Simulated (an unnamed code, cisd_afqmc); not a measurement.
System: H₄SiNO, charge 0, doublet. H4SiNO (SMILES [NH][SiH2]O, doublet).
B3LYP-D3(BJ)/def2-TZVP minimum from the unnamed code:
```xyz
7

O      1.3037     0.3676    -0.5000
Si     0.0271    -0.1483     0.4110
N     -1.5470    -0.2031    -0.3214
H      1.4586     1.3105    -0.5924
H     -0.1403     0.7193     1.6031
H      0.3383    -1.5430     0.7855
H     -1.6370     0.0705    -1.3009
```
Charge 0, spin multiplicity 2.

Total energies in cc-pV(D+d)Z, 19 correlated electrons, 7 frozen orbitals. Open shells are spin-unrestricted; no spin-orbit coupling. Correlated methods leave the cores frozen. No relativity. AFQMC is phaseless with a CISD trial state; ± is one standard error, without the phaseless bias. Outlying blocks are dropped, and bars are widened where a walk drifts. Over all cases where full CI ran beside it in this data, AFQMC minus full CI had a median of +0.1 mEh and passed +0.4 mEh in a tenth of the cases.

```csv
method,program,energy (Eh),minus CCSDT(Q) (mEh)
HF,unnamed code,-420.60110,469.18
MP2,unnamed code,-421.02183,48.46
CCSD,unnamed code,-421.05850,11.78
CCSD(T),unnamed code,-421.06830,1.98
CCSDT(Q),unnamed code,-421.07028,0.00
AFQMC/CISD,cisd_afqmc,-421.0694 ± 0.0004,0.9 ± 0.4
```

Rough core times of the unnamed code's runs on a shared machine: CCSD(T) under 20 s, CCSDT(Q) 50 min.
